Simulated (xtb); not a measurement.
GaN, triplet, at a GFN2-xTB geometry (such geometries of metal compounds can be far from the true shape).

Input for xtb:
```
$ xtb mol.xyz --gfn 2 --uhf 2 --gbsa acetonitrile --json

# file mol.xyz
2

Ga    -0.00000000    -0.00000000    -0.33032633
N      0.00000000     0.00000000     1.46287374
```

Problem. What does this run give for the partial charges in atom order, total energy?

Solution. 
```
Item                                        Value
-----------------------------  ------------------
partial charges in atom order  Ga1 0.35, N2 -0.35
total energy                           -3.9806 Eh
```
